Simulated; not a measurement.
## Nudged elastic band run: ClF₂HSi

input.yaml

```yaml
crystal:
  periodic: [false, false, false]
  atoms:
    - { symbol: Si, position_ang: [0.316586, 0.0, 0.106818] }
    - { symbol: Cl, position_ang: [0.642906, 0.0, 2.127697] }
    - { symbol: H, position_ang: [1.587334, 0.0, -0.657394] }
    - { symbol: F, position_ang: [-0.558713, 1.305681, -0.282861] }
    - { symbol: F, position_ang: [-0.558713, -1.305681, -0.282861] }
basis:
  gaussian: { orbitals: def2-SVP }
hamiltonian:
  xc: pbe
neb:
  order_check: false
  images: 7
  f_tol: 0.05
  max_iterations: 10
  final_atoms:
    - { symbol: Si, position_ang: [-0.32620526, 0.00015324, -0.85719909] }
    - { symbol: Cl, position_ang: [1.5716003, 0.00019439, 1.6050584] }
    - { symbol: H, position_ang: [2.57638672, -0.00028839, 0.78226319] }
    - { symbol: F, position_ang: [-1.19628706, 1.26646136, -0.25911808] }
    - { symbol: F, position_ang: [-1.19609469, -1.26652061, -0.25960542] }
  initial_path:
    images:
      - { positions_ang: [[0.316586, 0.0, 0.106818], [0.642906, 0.0, 2.127697], [1.587334, 0.0, -0.657394], [-0.558713, 1.305681, -0.282861], [-0.558713, -1.305681, -0.282861]] }
      - { positions_ang: [[0.23747741, 0.0, 0.08005991], [0.79967656, 0.0, 2.08410716], [1.60449123, 0.0, -0.46333891], [-0.6061226, 1.30361075, -0.34471458], [-0.6061226, -1.30361075, -0.34471458]] }
      - { positions_ang: [[0.15836882, 0.0, 0.05330183], [0.95644713, 0.0, 2.04051733], [1.62164846, 0.0, -0.26928383], [-0.6535322, 1.3015405, -0.40656816], [-0.6535322, -1.3015405, -0.40656816]] }
      - { positions_ang: [[0.07926023, 0.0, 0.02654374], [1.11321769, 0.0, 1.99692749], [1.63880569, 0.0, -0.07522874], [-0.70094181, 1.29947025, -0.46842175], [-0.70094181, -1.29947025, -0.46842175]] }
      - { positions_ang: [[0.00015164, 0.0, -0.00021435], [1.26998826, 0.0, 1.95333766], [1.65596291, 0.0, 0.11882634], [-0.74835141, 1.2974, -0.53027533], [-0.74835141, -1.2974, -0.53027533]] }
      - { positions_ang: [[-0.08143758, 3.831e-05, -0.21446053], [1.34539127, 4.86e-05, 1.86626784], [1.88606886, -7.21e-05, 0.28468555], [-0.86033532, 1.28966534, -0.46248601], [-0.86028723, -1.28968015, -0.46260785]] }
      - { positions_ang: [[-0.16302681, 7.662e-05, -0.42870672], [1.42079428, 9.72e-05, 1.77919803], [2.11617482, -0.00014419, 0.45054477], [-0.97231923, 1.28193068, -0.3946967], [-0.97222305, -1.2819603, -0.39494038]] }
      - { positions_ang: [[-0.24461604, 0.00011493, -0.6429529], [1.49619729, 0.00014579, 1.69212821], [2.34628077, -0.00021629, 0.61640398], [-1.08430315, 1.27419602, -0.32690739], [-1.08415887, -1.27424046, -0.3272729]] }
      - { positions_ang: [[-0.32620526, 0.00015324, -0.85719909], [1.5716003, 0.00019439, 1.6050584], [2.57638672, -0.00028839, 0.78226319], [-1.19628706, 1.26646136, -0.25911808], [-1.19609469, -1.26652061, -0.25960542]] }
```

Launched with:

```bash
$ dft run input.yaml --threads 1 --pin off --max-ram 2048MiB --backend cpu --events-out ev --progress --plain --runs-dir out
```

Output, in part (warnings, iteration lines, the closing report on the highest movable image, with atoms numbered from 0):

```
NEB end point (image 0): max|allowed force component| = 2.194e-3 eV/Å (the criterion of neb.relax_end_points is 1.000e-2)
NEB end point (image 8): max|allowed force component| = 8.518e-3 eV/Å (the criterion of neb.relax_end_points is 1.000e-2)
NEB iter   1: max|band force component| = 7.609e0 eV/Å  barrier→ = 4.1596 eV  barrier← = 1.9673 eV  Δτ_max = 0.1904 Å  (233 SCF iters)
NEB iter   2: max|band force component| = 4.613e0 eV/Å  barrier→ = 3.2103 eV  barrier← = 1.0180 eV  Δτ_max = 0.1972 Å  (211 SCF iters)
NEB iter   3: max|band force component| = 4.364e0 eV/Å  barrier→ = 2.9971 eV  barrier← = 0.8048 eV  Δτ_max = 0.1038 Å  (214 SCF iters)
NEB iter   4: max|band force component| = 1.211e0 eV/Å  barrier→ = 2.7331 eV  barrier← = 0.5409 eV  Δτ_max = 0.1914 Å  (202 SCF iters)
NEB iter   5: max|band force component| = 1.962e0 eV/Å  barrier→ = 2.7309 eV  barrier← = 0.5387 eV  Δτ_max = 0.1000 Å  (210 SCF iters)
NEB iter   6: max|band force component| = 6.669e-1 eV/Å  barrier→ = 2.7039 eV  barrier← = 0.5116 eV  Δτ_max = 0.0544 Å  (191 SCF iters)
NEB iter   7: max|band force component| = 5.805e-1 eV/Å  barrier→ = 2.7032 eV  barrier← = 0.5109 eV  CI = image 4  Δτ_max = 0.0742 Å  (191 SCF iters)
NEB iter   8: max|band force component| = 2.622e-1 eV/Å  barrier→ = 2.7266 eV  barrier← = 0.5343 eV  CI = image 4  Δτ_max = 0.0133 Å  (188 SCF iters)
NEB iter   9: max|band force component| = 1.117e-1 eV/Å  barrier→ = 2.7239 eV  barrier← = 0.5317 eV  CI = image 4  Δτ_max = 0.0103 Å  (178 SCF iters)
NEB iter  10: max|band force component| = 4.460e-2 eV/Å  barrier→ = 2.7230 eV  barrier← = 0.5307 eV  CI = image 4  Δτ_max = 0.0000 Å  (357 SCF iters)
Total energy: -25826.96029595 eV, -949.1232847336 hartree
Atom 0 at     0.183200    -0.000000    -0.436103 Å, force     0.036607     0.000020    -0.022104 eV/Å
Atom 1 at     1.195870    -0.000005     1.848469 Å, force     0.018164     0.000001     0.044497 eV/Å
Atom 2 at     1.647509     0.000004     0.293721 Å, force    -0.033005    -0.000008    -0.021081 eV/Å
Atom 3 at    -0.798588     1.298021    -0.347339 Å, force    -0.010882    -0.018902    -0.000657 eV/Å
Atom 4 at    -0.798592    -1.298019    -0.347349 Å, force    -0.010884     0.018889    -0.000654 eV/Å
Dipole moment:     0.199971    -0.000000    -0.268482 e Å
```

The run converged. Neighbouring images differ by up to 1.2 eV, so the band resolves the path poorly. Another band between the same ends (7 images) ends at a top of the same energy, where a vibrational analysis finds 1 clearly imaginary mode. The orbitals stay closed-shell, which can raise the energy where a bond breaks towards radicals; this wasn't checked here.

Final band (atoms are numbered from 1 in the order of the input):

| image | path coordinate (Å) | energy (eV) | Si1–Cl2 (Å) | Si1–H3 (Å) | Cl2–H3 (Å) |
| --- | --- | --- | --- | --- | --- |
| 0 | 0.00 | 0.00 | 2.05 | 1.48 | 2.94 |
| 1 | 0.34 | 0.20 | 2.05 | 1.47 | 2.62 |
| 2 | 0.69 | 0.94 | 2.11 | 1.47 | 2.25 |
| 3 | 1.03 | 2.14 | 2.28 | 1.50 | 1.92 |
| 4 | 1.38 | 2.72 | 2.50 | 1.64 | 1.62 |
| 5 | 1.76 | 2.42 | 2.81 | 1.99 | 1.36 |
| 6 | 2.15 | 2.28 | 3.07 | 2.44 | 1.31 |
| 7 | 2.53 | 2.22 | 3.08 | 2.88 | 1.30 |
| 8 | 2.92 | 2.19 | 3.11 | 3.33 | 1.30 |

Run time: 95 s on 1 thread of AMD EPYC 7R43 64-Core Processor (Zen 3) (shared host), peak memory 0.13 GiB.
